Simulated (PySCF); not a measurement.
Br$_{3}$Zr (SMILES [Br][Zr]([Br])[Br]), doublet, at a GFN2-xTB geometry (such geometries of metal compounds can be far from the true shape) (the multiplicity is a formal guess) (all electrons, no relativity); WB97X/3-21G in PySCF.

This input is right and runs as meant.

PySCF was given this input:
```python
from pyscf import gto, scf, dft

mol = gto.M(
    atom='''
Zr
Br 1 2.503365
Br 1 2.503365 2 102.450613
Br 1 2.503365 2 102.450613 3 -105.953463
''',
    basis='3-21g',
    charge=0,
    spin=1,
    verbose=3,
)

mf = dft.UKS(mol)
mf.xc = 'wb97x'
mf.kernel()
```

It converges to -11209.74443 Eh.

Edit:
```diff
     spin=1,
+    max_memory=4,
 )
```

**Question.** Predict the outcome of the edited job.

**Answer.** max_memory was typed in GB, but PySCF reads MB. The program accepts it and gives the same energy as the correct input, -11209.74443 Eh, so here the slip does no harm.

Edit:
```diff
 mf.xc = 'wb97x'
+mf.max_cycles = 200
+mf.conv_tol = 1e-2
 mf.kernel()
```

**Question.** What happens when this is run?

**Answer.** mf.max_cycles is no attribute (max_cycle is), and conv_tol is loose. The run ends without an error, but with the wrong result: -11209.74389 Eh against -11209.74443 Eh for the correct input (0.336 kcal/mol).

Edit:
```diff
 mf.xc = 'wb97x'
+mf.max_cycle = 4
 mf.kernel()
```

**Question.** What does the program do after this edit?

**Answer.** max_cycle is too small for the SCF. The run doesn't converge: `SCF not converged.`.

Edit:
```diff
 mf = dft.UKS(mol)
-mf.xc = 'wb97x'
+mf.xc = 'wb997x'
 mf.kernel()
```

**Question.** What does the program do after this edit?

**Answer.** The functional is misspelt as wb997x. The run stops with an error: `KeyError: "LibXCFunctional: name 'WB997X' not found."`.
